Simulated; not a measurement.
# Ligand exchange: CH4 + Sn(SH)2 → H2S + Sn(CH3)(SH)

Gas-phase species: CH4 (methane) `C`, singlet; Sn(SH)2, singlet; H2S `S`, singlet; Sn(CH3)(SH), singlet. The partners trade CH3 for SH: H–CH3 and Sn–SH bonds give way to H–SH and Sn–CH3.

Shapes, held fixed at every level: PBE0-D4/def2-TZVP. Flexible molecules stand in one conformer, not always the lowest. Programs: an electronic-structure code. Electronic energies: no zero-point or thermal term.

Q: Estimate ΔE of this reaction.

A: The highest level, CCSD(T)/def2-TZVPP, gives ΔE = +127.1 kJ/mol; the levels span +125.6 to +142.4. The column of differences is taken from that level and isn't an error. No measured value is set beside it here. For atoms past krypton def2 sets carry core potentials with scalar relativity. Outer-core shells of Sn are correlated, in sets that cover them unevenly. Core time is wall time times threads, on shared x86 and Arm servers, and rough.

```
               level                    kind  ΔE (kJ/mol)  less CCSD(T)/def2-TZVPP core time (sum over the molecules)
r2SCAN-D4/def2-TZVPP                meta-GGA       +142.4                    +15.3                               13 s
 B3LYP-D4/def2-TZVPP           global hybrid       +140.7                    +13.6                               12 s
  PBE0-D4/def2-TZVPP           global hybrid       +138.6                    +11.5                              7.9 s
  wB97M-V/def2-TZVPP  range-separated hybrid       +131.6                     +4.5                               29 s
   B2PLYP/def2-TZVPP           double hybrid       +137.4                    +10.3                               35 s
     CCSD/def2-TZVPP   coupled cluster or CI       +125.6                     -1.5                                  –
  CCSD(T)/def2-TZVPP   coupled cluster or CI       +127.1                      0.0                                  –
```

Timing: 27 timed runs behind this (inputs of 3 to 7 atoms) took 0.25 to 50 s of wall time each (median 2 s), on 2 threads of AMD EPYC 7R13 (where recorded), plus one NVIDIA H100 GPU for one of the runs. Of these: PBE0-D4/def2-TZVPP single point (4 runs), 0.25 to 2 s each on 2 threads; wB97M-V/def2-TZVPP single point (4 runs), 0.7 to 7.5 s each on 2 threads. The times give a sense of scale, and aren't a controlled comparison. Some hosts and some GPUs were shared, so the times are rough. The program was a development build.
